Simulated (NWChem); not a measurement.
```csv
,SMILES,formula,geometry optimised at
A,[F][Cd][F],CdF2,PBE0/def2-SVP
B,F[Se]F,SeF2,PBE0/def2-SVP
C,[SiH3][Sn][I],"SnSiH3I, singlet",PBE0/def2-SVP
D,[SiH3][Sn][Cl],"SnSiH3Cl, singlet",PBE0/def2-SVP
```

**Question.** Rank by static isotropic polarisability, lowest first, as NWChem gives it at PBE0/def2-SVPD; def2 core potentials past Kr.

**Answer.** A (25.3 bohr³), B (28.9 bohr³), D (94.0 bohr³), C (119.5 bohr³)
